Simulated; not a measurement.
The plutonium ion Pu35+, configuration [Kr] 4d10 4f13. All-electron calculation, Dirac Kohn-Sham, exchange-only PBE, spin-unpolarised, spherical densities, finite nucleus; open shells fill j = l - 1/2 first; Fermi nuclear charge, rms radius 5.8948 fm. Program: a radial shooting solver on a logarithmic mesh with Libxc functionals.

Unscreened Slater integrals over Kohn-Sham orbitals (cm^-1). Large and small components are both included. Empty in this configuration: 5s1/2.

F0(4f7/2,4f7/2): 613500
F2(4f7/2,4f7/2): 322380
F4(4f7/2,4f7/2): 209680
F6(4f7/2,4f7/2): 153170
F0(4f7/2,4f5/2): 617710
F2(4f7/2,4f5/2): 324000
F4(4f7/2,4f5/2): 210590
G2(4f7/2,4f5/2): 320640
G4(4f7/2,4f5/2): 208510
G6(4f7/2,4f5/2): 152310
F0(4f7/2,4d5/2): 591470
F2(4f7/2,4d5/2): 294870
F4(4f7/2,4d5/2): 191370
G1(4f7/2,4d5/2): 312270
G3(4f7/2,4d5/2): 211680
G5(4f7/2,4d5/2): 154370
F0(4f7/2,4d3/2): 600840
F2(4f7/2,4d3/2): 300960
G3(4f7/2,4d3/2): 217830
G5(4f7/2,4d3/2): 158360
F0(4f7/2,5s1/2): 408040
G3(4f7/2,5s1/2): 47334
F0(4f5/2,4f5/2): 622050
F2(4f5/2,4f5/2): 325770
F4(4f5/2,4f5/2): 211630
F0(4f5/2,4d5/2): 595140
F2(4f5/2,4d5/2): 295030
F4(4f5/2,4d5/2): 190950
G1(4f5/2,4d5/2): 309040
G3(4f5/2,4d5/2): 209620
G5(4f5/2,4d5/2): 152890
F0(4f5/2,4d3/2): 604720
F2(4f5/2,4d3/2): 301380
G1(4f5/2,4d3/2): 324190
G3(4f5/2,4d3/2): 218330
F0(4f5/2,5s1/2): 409220
G3(4f5/2,5s1/2): 46357
F0(4d5/2,4d5/2): 580460
F2(4d5/2,4d5/2): 295980
F4(4d5/2,4d5/2): 200470
F0(4d5/2,4d3/2): 588860
F2(4d5/2,4d3/2): 299260
G2(4d5/2,4d3/2): 296910
G4(4d5/2,4d3/2): 201170
F0(4d5/2,5s1/2): 404540
G2(4d5/2,5s1/2): 50271
F0(4d3/2,4d3/2): 597800
F2(4d3/2,4d3/2): 303430
F0(4d3/2,5s1/2): 407110
G2(4d3/2,5s1/2): 47467
F0(5s1/2,5s1/2): 341450

Cost: the run behind this took 0.16 s on one thread (processor not recorded).
